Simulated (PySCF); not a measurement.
Dipole response of Rn⁴³⁺ (radon, charge +43)

[Kr] 4d7, high-spin 4F determinant. Computed with PySCF 2.14 in an uncontracted even-tempered set (18 s from 4.7 bohr⁻², ratio 2.5; 12 p from 6.1 bohr⁻², ratio 2.5; 9 d from 6.1 bohr⁻², ratio 2.5; 4 f from 30 bohr⁻², ratio 2.7; 3 g from 45 bohr⁻², ratio 2.7), with the non-relativistic Hamiltonian (point nucleus). Coupled (time-dependent) response in atomic units; α is the mean over directions.

| method | mean α (bohr³) | C₆ (like pair) | S(−4) |
| --- | --- | --- | --- |
| PBE0 | 0.01946 | 0.004509 | 0.0001803 |

S(−4) is the Cauchy moment in α(ω) = α(0) + S(−4) ω² + …

Spin-orbit coupling is absent.

α(iu) at PBE0:

| u (hartree) | α(iu) (bohr³) |
| --- | --- |
| 0 | 0.01946 |
| 2.00 | 0.01878 |
| 4.00 | 0.01713 |
| 8.00 | 0.01343 |
| 12.0 | 0.01067 |
| 16.0 | 0.008762 |
| 20.0 | 0.007398 |
| 30.0 | 0.005283 |
| 40.0 | 0.004087 |
| 60.0 | 0.002789 |
| 100 | 0.001655 |

For an ion, C₆ is the dispersion term alone; charge-induced terms of lower order in 1/R come first.

A non-relativistic calculation at this Z misses sizeable relativistic shifts. Spin-orbit coupling is strong in this species (close to jj coupling), so the high-spin LS determinant is a model state, not a physical level.
